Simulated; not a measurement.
`C#C[SiH](F)F` + `[OH]`• → `C#C[Si](F)F`• + H₂O at 600 K and 1 bar (hydrogen abstraction from the Si–H bond).

Program: an electronic-structure code. Geometries: PBE0-D4/def2-TZVP. ΔE: electronic, gas phase. CBS: MP2 limit from def2 TZ/QZ plus the TZ coupled-cluster correction, frozen cores. This one scheme is used for every species. No spin–orbit coupling; open shells (•) take unrestricted orbitals.

```
       species  CCSD(T)/CBS energy (Eh)  H − E (kJ/mol)  S (J/(mol·K))
`C#C[SiH](F)F`               -566.05448           139.3          390.9
       `[OH]`•                -75.67771            39.9          204.4
`C#C[Si](F)F`•               -565.38861           111.7          390.2
           H₂O                -76.37941            76.8          212.8
```

H − E and S are ideal-gas, rigid-rotor, harmonic terms from PBE0-D4/def2-TZVP, with the whole ground term of open shells counted as degenerate. 1 Eh = 2625.50 kJ/mol, R = 8.31446 J/(mol·K).

Task: By hand: ΔE, ΔH, ΔS and ΔG.

Result: ΔE = (-565.38861) + (-76.37941) − (-566.05448) − (-75.67771) = -0.03583 Eh = -94.1 kJ/mol. Δ(H − E) = 111.7 + 76.8 − 139.3 − 39.9 = 9.3, so ΔH = -84.8 kJ/mol. ΔS = 390.2 + 212.8 − 390.9 − 204.4 = 7.7 J/(mol·K). ΔG = -84.8 − 600 × (7.7)/1000 = -89.4 kJ/mol.

Task: By hand: the equilibrium constant, and the temperature at which ΔG would vanish if ΔH and ΔS stayed fixed.

Result: log₁₀ K = −ΔG/(RT ln 10) = 7.8. ΔH and −TΔS have one sign here, so there is no such temperature.

The number of gas molecules stays the same, so ΔS is small and ΔH decides. A doubt of 5 kJ/mol in ΔE shifts log₁₀ K by 0.4 here. These are equilibria of isolated gas molecules and say nothing of rates. Largest T1 diagnostic: 0.017 (customary marks: 0.02 for closed shells, 0.045 for open ones).

Wall-clock times of runs on species here (2 to 7 atoms): PBE0-D4/def2-TZVP relaxation (4 runs), 0.8 to 25 s each; PBE0-D4/def2-TZVP vibrational analysis (4 runs), 0.8 to 67 s each. They ran on 2 to 4 threads of AMD EPYC 7R13 or Arm Neoverse V1 (where recorded). Some hosts were shared, and the program was a development build.
